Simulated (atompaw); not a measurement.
**Plane-wave convergence, PAW (atompaw) potential for Cf**

atompaw 4.2.0.5 input, output lines left out:

```
Cf 98
LDA-PW scalarrelativistic loggrid 2001 logderivrange -6 5 276
7 7 6 5 0 0
7 1 0
6 2 1
5 3 9
0 0 0
c
c
c
c
c
v
v
c
c
c
c
v
v
c
c
c
v
c
c
3
3.00 2.85 2.10 2.80
n
n
y
0.7
n
y
0.3
y
1.15
n
custom polynom2 7 10 vanderbiltortho sinc
bessel
1.70
2.28
2.40
2.80
3.00
3.00
3.00
3.00
```

The pseudo-atom Hamiltonian at the reference potential is diagonalised in spherical Bessel functions j_l(qr) that vanish at 20 bohr, with q² up to the cutoff. All-electron valence levels (Ry): 6s -4.4366, 7s -0.3581, 6p -2.0045, 7p -0.0859, 6d -0.1459.

Q: How do the lowest levels (Ry) of each channel move with the cutoff, and are there ghosts?

A:

```tsv
cutoff (Ry)	s #1	s #2	p #1	p #2	p #3	d #1	f #1	Σ f·Δε (mRy)
8	-4.3733	-0.3565	-1.9142	-0.0848	0.0510	-0.1318	0.0991	685.5
12	-4.4342	-0.3570	-1.9726	-0.0855	0.0505	-0.1432	0.0991	201.1
18	-4.4365	-0.3581	-2.0023	-0.0857	0.0504	-0.1444	0.0991	15.1
25	-4.4365	-0.3581	-2.0031	-0.0858	0.0504	-0.1454	0.0991	9.1
30	-4.4365	-0.3581	-2.0040	-0.0858	0.0504	-0.1454	0.0991	3.6
40	-4.4366	-0.3581	-2.0042	-0.0858	0.0504	-0.1457	0.0991	2.0
50	-4.4366	-0.3581	-2.0044	-0.0859	0.0504	-0.1458	0.0991	0.6
60	-4.4366	-0.3581	-2.0044	-0.0859	0.0504	-0.1458	0.0991	0.5
400	-4.4366	-0.3581	-2.0045	-0.0859	0.0504	-0.1459	0.0991	0.0
```

Result: no extra level below or beside the all-electron valence levels (s, p, d, f tested); 10 mRy is reached at 25 Ry and 1 mRy at 50 Ry.

The atompaw run behind this took 18 s (wall time) on one thread (processor not recorded).
